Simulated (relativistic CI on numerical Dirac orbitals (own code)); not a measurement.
Judd-Ofelt analysis for Cf5+

These numbers are calculated, not measured: Dirac-Coulomb-Breit CI, orbitals from a KLI potential per configuration, model QED (radiative potential, 1s self-energy scaled to tabulated hydrogen-like ionisation energies), valence Slater integrals scaled by 0.8 (own radial code, finite nucleus).

Configuration 5f⁷ alone, in intermediate coupling. Take Ω₂ = 3.94, Ω₄ = 5.49, Ω₆ = 2.27 (10⁻²⁰ cm²) and refractive index n = 1.6 as given. A_ED = 64π⁴e²ν³ n(n² + 2)²/[27h(2J + 1)] Σ Ω_λ |U^λ|², in Gaussian units with ν in cm⁻¹, and A_MD is n³ times the free-ion magnetic-dipole rate; a dash marks a rate that is forbidden or under 2 % of the level's free-ion decay.

Emitting level ⁶P°5/2 at 23830 cm⁻¹ (radiative decay alone: multiphonon quenching in a host is left out, and the level can lie too high or too low):

```tsv
To	ν (cm⁻¹)	U² squared	U⁴ squared	U⁶ squared	Free-ion A(M1) (s⁻¹)
⁸S°7/2	23830	0.0142	0.0003	0.0007	100
⁴D°7/2	5516	0.0024	0.0404	0.1683	3.44
```

(1) Give the rates, branching ratios and the radiative lifetime.

## Answers

(1) The rates are:

| To | λ (nm) | A_ED (s⁻¹) | A_MD (s⁻¹) | β (%) |
| --- | --- | --- | --- | --- |
| ⁸S°7/2 | 420 | 357 | 410 | 92.7 |
| ⁴D°7/2 | 1813 | 45.9 | 14.1 | 7.3 |

τ_rad = 1.21e-03 s. Computed level positions enter as ν³, so measured ones would change the rates. For the strongest line (420 nm) and an assumed effective width Δλ = 5.3 nm (300 cm⁻¹), the Füchtbauer-Ladenburg formula σ = λ⁴A/(8πcn²Δλ) gives a peak emission cross-section of 0.23 × 10⁻²⁰ cm².

Cost: the run behind this took 0.55 s of wall time on one thread (processor not recorded).
